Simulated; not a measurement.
Input:

```yaml
crystal:
  lattice:
    - [5.048742, 0.0, 0.0]
    - [0.0, 5.048742, 0.0]
    - [0.0, 0.0, 16.135561]
  atoms:
    - { symbol: H, position: [0.4277868, 0.0, 0.0619749] }
    - { symbol: H, position: [0.0722132, 0.0, 0.0619749] }
    - { symbol: H, position: [0.9277868, 0.0, 0.0619749] }
    - { symbol: H, position: [0.5722132, 0.0, 0.0619749] }
    - { symbol: H, position: [0.4277868, 0.5, 0.0619749] }
    - { symbol: H, position: [0.0722132, 0.5, 0.0619749] }
    - { symbol: H, position: [0.9277868, 0.5, 0.0619749] }
    - { symbol: H, position: [0.5722132, 0.5, 0.0619749] }
    - { symbol: C, position: [0.25, 0.0, 0.1013104] }
    - { symbol: C, position: [0.75, 0.0, 0.1013104] }
    - { symbol: C, position: [0.25, 0.5, 0.1013104] }
    - { symbol: C, position: [0.75, 0.5, 0.1013104] }
    - { symbol: C, position: [0.25, 0.25, 0.156623] }
    - { symbol: C, position: [0.75, 0.25, 0.156623] }
    - { symbol: C, position: [0.25, 0.75, 0.156623] }
    - { symbol: C, position: [0.75, 0.75, 0.156623] }
    - { symbol: C, position: [0.0, 0.25, 0.2119356] }
    - { symbol: C, position: [0.5, 0.25, 0.2119356] }
    - { symbol: C, position: [0.0, 0.75, 0.2119356] }
    - { symbol: C, position: [0.5, 0.75, 0.2119356] }
    - { symbol: C, position: [0.0, 0.0, 0.2672482] }
    - { symbol: C, position: [0.5, 0.0, 0.2672482] }
    - { symbol: C, position: [0.0, 0.5, 0.2672482] }
    - { symbol: C, position: [0.5, 0.5, 0.2672482] }
    - { symbol: C, position: [0.25, 0.0969069, 0.3163633] }
    - { symbol: C, position: [0.75, 0.0969069, 0.3163633] }
    - { symbol: C, position: [0.25, 0.4030931, 0.3163633] }
    - { symbol: C, position: [0.75, 0.4030931, 0.3163633] }
    - { symbol: H, position: [0.75, 0.0208818, 0.3802509] }
    - { symbol: H, position: [0.25, 0.4791182, 0.3802509] }
    - { symbol: H, position: [0.75, 0.4791182, 0.3802509] }
    - { symbol: Cl, position: [-0.0265225, 0.4797104, 0.476312], spin: 1.0 }
    - { symbol: H, position: [-0.0658922, 0.7141101, 0.5042007] }
magnetization:
  spin_polarized: true
basis:
  ecutwfc: 420.0
kpoints:
  mp_grid: { grid: [2, 2, 1] }
hamiltonian:
  xc: pbe
  dispersion: d3bj
  pseudopotentials: { kind: paw, paw: { folder: soft_1 } }
scf:
  occupations: { method: fermi_dirac, width: 0.02 }
  lower_state_search: "off"
relax:
  f_tol: 0.03
  max_steps: 60
  adjacent_minimum: "off"
  constraints: [{ sites: [0, 1, 2, 3, 4, 5, 6, 7, 8, 9, 10, 11, 12, 13, 14, 15] }]
```

Run as:

```bash
$ dft run input.yaml --threads 2 --pin off --max-ram 5120MiB --backend cpu --events-out ev --progress --plain --runs-dir out
```

Hardware: 2 threads of Intel(R) Xeon(R) CPU @ 2.60GHz (Ice Lake), on a shared host.

Roughly how long does this run take, and how much memory?

8.6 min, with a peak of 1.2 GiB, for 36 ionic steps.
